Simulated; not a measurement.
Triethylaluminium + `F[SiH3]` → `CC[SiH2]F` + `C[CH2][AlH][CH2]C`  (formal exchange of groups at a C–Al bond)

Computed with an electronic-structure code on PBE0-D4/def2-TZVP structures; ΔE is electronic, products minus reactants. CBS: MP2 limit from def2 TZ/QZ plus the TZ coupled-cluster correction, frozen cores. This one scheme is used for every species. DFT in def2-TZVPP. Each species was taken in one conformer, which may not be the lowest.

Is it downhill or uphill in electronic energy at CCSD(T)/CBS, and by how much? (An estimate is asked.)

The program gave: Downhill: ΔE = -11.7 kJ/mol.

What do these levels give: r2SCANh-D4, BHLYP, CCSD/def2-SVP, MP2/def2-QZVPP, SCS-MP2/def2-QZVPP, CCSD/CBS(def2)? (Estimate.)

Computed: r2SCANh-D4 -13.7, BHLYP -15.6, CCSD/def2-SVP -13.7, MP2/def2-QZVPP -10.5, SCS-MP2/def2-QZVPP -11.1, CCSD/CBS(def2) -12.7 kJ/mol.

Largest T1 diagnostic among the species: 0.011.

In def2-TZVPP, CCSD(T) changes the Hartree–Fock value by +6.1 kJ/mol (the triples alone add +1.1 kJ/mol) and MP2 changes it by +7.0 kJ/mol. Leaving LDA and LC-ωPBE aside and taking each functional with its dispersion term where it has one, the values, not all of them listed here, spread over 13.8 kJ/mol, from B97M-V to BLYP-D4. LDA lies −3.7 kJ/mol from PBE without D4. From BLYP to BHLYP (50 % exact exchange), in def2-TZVPP and without D4, ΔE moves by −3.4 kJ/mol.

Wall-clock times of runs on species here (5 to 22 atoms): BLYP-D4/def2-TZVPP single point (4 runs), 0.55 to 4 s each on 2 to 4 threads, plus one NVIDIA H100 GPU for one of the runs; PBE0-D4/def2-TZVP vibrational analysis (3 runs), 7.5 s to 5 min each on 2 to 4 threads, plus one NVIDIA H100 GPU for one of the runs. They ran on AMD EPYC 7R13 or Arm Neoverse V1 (where recorded). Some hosts and some GPUs were shared, and the program was a development build.
